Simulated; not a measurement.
Values are calculated unless marked as measured or tabulated.
Orbital eigenvalues (eV) of neutral americium, [Rn] 5f7 7s2, at several levels of relativity; Dirac values are averaged over j with weights 2j + 1. Spin-unpolarised spherical Kohn-Sham, PBE, point nucleus unless stated (finite: rms radius 5.9048 fm), a radial shooting solver on a logarithmic mesh with Libxc functionals. A level marked "c x" has the speed of light scaled by that factor and shares open shells by 2j + 1; other Dirac levels either fill j = l - 1/2 first or share by 2j + 1.

[
 {"shell": "4p", "non-rel.": "-1084.0", "Dirac, low j first": "-1210.6", "Dirac, c x 2": "-1110.2", "Dirac, c x 10": "-1085.0", "change of magnitude, last against first (%)": "+0.09"},
 {"shell": "4d", "non-rel.": "-831.02", "Dirac, low j first": "-819.21", "Dirac, c x 2": "-829.09", "Dirac, c x 10": "-830.95", "change of magnitude, last against first (%)": "-0.01"},
 {"shell": "4f", "non-rel.": "-479.33", "Dirac, low j first": "-437.57", "Dirac, c x 2": "-469.72", "Dirac, c x 10": "-478.95", "change of magnitude, last against first (%)": "-0.08"},
 {"shell": "5s", "non-rel.": "-263.29", "Dirac, low j first": "-350.77", "Dirac, c x 2": "-280.08", "Dirac, c x 10": "-263.91", "change of magnitude, last against first (%)": "+0.24"},
 {"shell": "5p", "non-rel.": "-209.82", "Dirac, low j first": "-237.55", "Dirac, c x 2": "-215.49", "Dirac, c x 10": "-210.04", "change of magnitude, last against first (%)": "+0.10"},
 {"shell": "5d", "non-rel.": "-115.89", "Dirac, low j first": "-110.07", "Dirac, c x 2": "-114.69", "Dirac, c x 10": "-115.85", "change of magnitude, last against first (%)": "-0.04"},
 {"shell": "6s", "non-rel.": "-35.806", "Dirac, low j first": "-50.297", "Dirac, c x 2": "-38.336", "Dirac, c x 10": "-35.898", "change of magnitude, last against first (%)": "+0.26"},
 {"shell": "6p", "non-rel.": "-21.398", "Dirac, low j first": "-23.727", "Dirac, c x 2": "-21.743", "Dirac, c x 10": "-21.410", "change of magnitude, last against first (%)": "+0.06"},
 {"shell": "5f", "non-rel.": "-9.2740", "Dirac, low j first": "-2.1049", "Dirac, c x 2": "-7.4943", "Dirac, c x 10": "-9.2025", "change of magnitude, last against first (%)": "-0.77"},
 {"shell": "7s", "non-rel.": "-3.2379", "Dirac, low j first": "-3.8728", "Dirac, c x 2": "-3.3309", "Dirac, c x 10": "-3.2412", "change of magnitude, last against first (%)": "+0.10"},
 {"shell": "6d (empty)", "non-rel.": "-2.6314", "Dirac, low j first": "-1.1761", "Dirac, c x 2": "-2.2573", "Dirac, c x 10": "-2.6163", "change of magnitude, last against first (%)": "-0.57"},
 {"shell": "7p (empty)", "non-rel.": "-1.3473", "Dirac, low j first": "-0.99539", "Dirac, c x 2": "-1.2705", "Dirac, c x 10": "-1.3444", "change of magnitude, last against first (%)": "-0.22"}
]

Time and hardware: 4 timed runs behind this needed 0.19 to 0.28 s of wall time each, on one thread of Intel Xeon Platinum 8488C. The hosts were shared with other jobs, which can slow a run.
